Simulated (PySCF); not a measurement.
**Correlation energy of At²⁺ (astatine, charge +2)**

[Xe] 4f14 5d10 6s2 6p3, high-spin 4S determinant. Calculation: PySCF 2.14, in cc-pVTZ-PP with ECP60MDF (5s4p3d1f, 39 functions); a scalar-relativistic core potential. Frozen: 5s2 5p6 5d10; 5 electrons correlated.

MP2 pair energies summed by pair of shells (mhartree):

```json
{"pair": "6s-6p", "energy": "-34.25", "share (%)": "66.2"}
{"pair": "6p-6p", "energy": "-11.73", "share (%)": "22.7"}
{"pair": "6s-6s", "energy": "-5.76", "share (%)": "11.1"}
```

Total MP2 correlation energy: -51.73 mhartree.

Same-spin part -14.29 and opposite-spin part -37.44 mhartree; SCS-MP2 scales them by 1/3 and 6/5 to -49.69 mhartree.

```
  level  correlation energy (mhartree)
   CCSD                         -61.60
    (T)                          -1.29
CCSD(T)                         -62.89
```

Diagnostics: T1 = 0.0025, D1 = 0.0058, largest double amplitude 0.041.

Spin-orbit coupling is strong in this species (close to jj coupling), so the high-spin LS determinant is a model state, not a physical level.

Cost of the coupled-cluster step: 0.27 s of wall time on 1 thread of Neoverse-V2 (shared host), for 5 correlated electrons.

Iterations:

```
CC2 = 0
CCSD nocc = (np.int64(4), np.int64(1)), nmo = (30, 30)
frozen orbitals [[0, 1, 2, 3, 4, 5, 6, 7, 8], [0, 1, 2, 3, 4, 5, 6, 7, 8]]
max_cycle = 100
direct = 0
conv_tol = 1e-08
conv_tol_normt = 1e-06
diis_space = 8
diis_start_cycle = 0
Init t2, MP2 energy = -0.0517337432496912
Init E_corr(UCCSD) = -0.0517337432752036
cycle = 1  E_corr(UCCSD) = -0.0597411225345022  dE = -0.00800737926  norm(t1,t2) = 0.0267872
cycle = 2  E_corr(UCCSD) = -0.0611724336132114  dE = -0.00143131108  norm(t1,t2) = 0.00643781
cycle = 3  E_corr(UCCSD) = -0.0616098737222364  dE = -0.000437440109  norm(t1,t2) = 0.0019235
cycle = 4  E_corr(UCCSD) = -0.0616012408965586  dE = 8.63282568e-06  norm(t1,t2) = 0.000207111
cycle = 5  E_corr(UCCSD) = -0.0616013826014596  dE = -1.41704901e-07  norm(t1,t2) = 2.21437e-05
cycle = 6  E_corr(UCCSD) = -0.0616013547526184  dE = 2.78488412e-08  norm(t1,t2) = 1.74882e-06
cycle = 7  E_corr(UCCSD) = -0.0616013701546095  dE = -1.5401991e-08  norm(t1,t2) = 2.30391e-07
cycle = 8  E_corr(UCCSD) = -0.061601367890649  dE = 2.2639605e-09  norm(t1,t2) = 3.94698e-08
UCCSD converged
E(UCCSD) = -260.4767924349865  E_corr = -0.06160136789064896
UCCSD(T) correction = -0.00129369880375688
```

Spin-orbit coupling is strong in this species, so the high-spin LS determinant is a model state.
